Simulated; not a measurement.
Species: ZnCl (charge +1, singlet). SMILES: [Zn+][Cl]
Coordinates optimised at B3LYP-D3(BJ)/def2-TZVP:
```xyz
2

Zn     0.0000     0.0000    -0.7498
Cl     0.0000     0.0000     1.3232
```
Charge +1, spin multiplicity 1.

Wanted: vertical ionisation energy to the doublet, in eV. Set-up: 6-31G* and kin with 6d, 5d where marked; open shells spin-unrestricted; each state is the SCF solution reached for its charge and spin; spin-orbit terms left out; non-relativistic. Ab initio and DFT rows: single points at B3LYP-D3(BJ) geometries. The spin state of an ion or metal species was assumed, not searched.

```tsv
species	coefficient	E at B3LYP/6-31G*, Eh	E at PBE/def2-TZVPD, Eh
charge 2, doublet	+1	-2238.34644	-2238.18940
charge 1, singlet	-1	-2238.99627	-2238.84535
```

 1 Eh = 27.2114 eV.

Problem. Work the quantity out at each level.

Solution. 
- B3LYP/6-31G*: the sum of coefficient times E is 0.64983 Eh, or 17.683 eV. Result: 17.68 eV.
- PBE/def2-TZVPD: the sum of coefficient times E is 0.65595 Eh, or 17.849 eV. Result: 17.85 eV.
